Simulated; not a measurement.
Someone proposes this structure and relaxes it. Ge2Si2, start arrangement: linear chain, atoms in the order Si-Ge-Si-Ge.

```xyz
4

Si     0.0000     0.0000    -3.4655
Ge     0.0000     0.0000    -1.1552
Si     0.0000     0.0000     1.1552
Ge     0.0000     0.0000     3.4655
```
Charge 0, spin multiplicity 1.

Problem. Does this structure survive relaxation with PBE0-D3(BJ)/def2-TZVP, restricted, and what comes out?

Solution. After 4 energy evaluations the energy has fallen by 0.197 eV and the network of the start is kept, and the end is a linear chain Si–Ge–Si–Ge. The end point (C∞v): first-order saddle, 47i cm⁻¹. The lowest imaginary mode moves mainly Si3. The symmetry of the start probably held the run here.
Displaced along the imaginary mode, the structure relaxes by a further 3.44 eV and now the atoms rearrange to a network that is planar, 5 bonds (1 Ge with 2 neighbours, 1 Ge with 3 neighbours, 1 Si with 2 neighbours, 1 Si with 3 neighbours). Newly counted as bonds: Si1–Si3 (4.40 → 2.28 Å), Ge2–Ge4 (4.43 → 2.47 Å). The end point (Cs): minimum.

Final geometry:
Distances (Å): Si1–Ge2 2.393, Si1–Si3 2.285, Ge2–Si3 2.484, Ge2–Ge4 2.472, Si3–Ge4 2.361; angles (°): Ge2–Si1–Si3 64.1, Si1–Ge2–Si3 55.8, Si1–Ge2–Ge4 112.7, Si3–Ge2–Ge4 56.9, Si1–Si3–Ge2 60.1, Si1–Si3–Ge4 121.4, Ge2–Si3–Ge4 61.3, Ge2–Ge4–Si3 61.8.

Another start of this set ends 0.152 eV lower at this level (planar, 5 bonds (2 Ge with 2 neighbours, 2 Si with 3 neighbours); D2h). The multiplicity was held at 1; other spin states were not compared, and one may lie lower. At the first point: This linear structure has bending modes that are not degenerate, as happens for one component of a Π or Δ state; one real determinant describes such a state only in part, and the triplet of the same configuration is expected lower. Bonds are judged by distance (1.2 times the sum of covalent radii, 1.32 for bridging hydrogen, 1.5 where pieces are held stiffly; atoms across a flat four-ring of two O, N, S or halogen bridges, and doubly bridged s-block atoms, are not joined).
